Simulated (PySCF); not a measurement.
## Computed structure and properties of [Hg(CN)3]−

System: [Hg(CN)3]− (singlet); start: template (D3h). Method: PySCF 2.14.0, RKS PBE0, Hg def2-SVP with ECP60, C def2-SVP, N def2-SVP; non-relativistic Hamiltonian with scalar-relativistic core potentials where named; density fitting; no spin-orbit coupling.

Input of the relaxation:

```python
mol = gto.M(atom='''
Hg     0.00000    -0.00000     0.00000
C      2.07098     0.00002    -0.00000
N      3.24101     0.00003    -0.00000
C     -1.03551     1.79351     0.00000
N     -1.62053     2.80678     0.00000
C     -1.03547    -1.79353    -0.00000
N     -1.62048    -2.80681    -0.00000''',
    basis={'Hg': 'def2-SVP', 'C': 'def2-SVP', 'N': 'def2-SVP'},
    ecp={'Hg': 'def2-SVP'},
    charge=-1, spin=0)
mf = dft.RKS(mol, xc='PBE0')
mf.grids.atom_grid = (50, 194)
mf = mf.density_fit()  # fitting sets: Hg def2-universal-JKFIT, C def2-universal-JKFIT, N def2-universal-JKFIT
mf.conv_tol = 1e-08; mf.max_cycle = 55
mf.kernel(dm0)  # dm0: converged density of the start geometry
# quasi-Newton relaxation in Cartesian coordinates to a largest gradient under 0.00045 Eh/bohr, steps kept in the point group
```

Run from Python with OMP_NUM_THREADS=2; the lines above give its settings. Where DIIS fails, smearing, a level shift and second-order steps follow.
It took 17 s on 2 threads of Intel(R) Xeon(R) Platinum 8488C (Sapphire Rapids), on a shared host, from the converged density of the start.

Course of the relaxation:

| step | energy above end (eV) | largest force component within the symmetry (eV/Å) |
| --- | --- | --- |
| 0 | 0.1244 | 1.760 |
| 1 | 0.0285 | 1.169 |
| 2 | 0.0041 | 0.540 |
| 3 | 0.0000 | 0.027 |
| 4 | 0.0000 | 0.001 |

Relaxed geometry (D3h):

```xyz
7

Hg    0.0000    0.0000    0.0000
C     2.1488    0.0000    0.0000
N     3.3130    0.0000    0.0000
C    -1.0744    1.8609    0.0000
N    -1.6565    2.8692    0.0000
C    -1.0744   -1.8610    0.0000
N    -1.6565   -2.8692    0.0000
```

```json
{"contact": "Hg1–C2 (CN)", "Å": "2.149"}
{"contact": "Hg1–C4 (CN)", "Å": "2.149"}
{"contact": "Hg1–C6 (CN)", "Å": "2.149"}
```

On the finer grid (75, 302):

```json
{"HOMO": "-4.62 eV", "LUMO": "2.32 eV", "Dipole about the centre of mass": "0.00 D", "Set of Mulliken populations of Hg1 outside the core potential": "s 2.91, p 6.48, d 9.84, f 0.01", "D3(BJ) dispersion energy (not in the energies)": "-0.171 eV"}
```

```json
{"atom": "Hg1", "Mulliken (e)": "0.76", "Löwdin (e)": "0.22", "spin (e)": "0.00"}
{"atom": "C2", "Mulliken (e)": "-0.36", "Löwdin (e)": "-0.24", "spin (e)": "0.00"}
{"atom": "N3", "Mulliken (e)": "-0.23", "Löwdin (e)": "-0.17", "spin (e)": "0.00"}
{"atom": "C4", "Mulliken (e)": "-0.36", "Löwdin (e)": "-0.24", "spin (e)": "0.00"}
{"atom": "N5", "Mulliken (e)": "-0.23", "Löwdin (e)": "-0.17", "spin (e)": "0.00"}
{"atom": "C6", "Mulliken (e)": "-0.36", "Löwdin (e)": "-0.24", "spin (e)": "0.00"}
{"atom": "N7", "Mulliken (e)": "-0.23", "Löwdin (e)": "-0.17", "spin (e)": "0.00"}
```

On the grid (50, 194), as all that follows. Harmonic modes: a minimum within the noise of the softest modes; lowest 44 cm⁻¹ (negative: unstable), highest 2306 cm⁻¹, zero-point energy 0.596 eV.

Taking off one CN (charge -1, singlet; the rest: singlet) in vacuum, both parts rigid, costs 4.02 eV; the small basis without counterpoise inflates it.

Rigid scan of CN along the line from its metal:

```csv
distance to C2 (Å),energy (eV)
1.85,0.744
1.95,0.279
2.05,0.059
2.15,0.000
2.25,0.044
2.35,0.155
2.55,0.477
2.85,1.024
3.25,1.672
3.75,2.277
```

One start shape was tried, so this needn't be the lowest isomer.
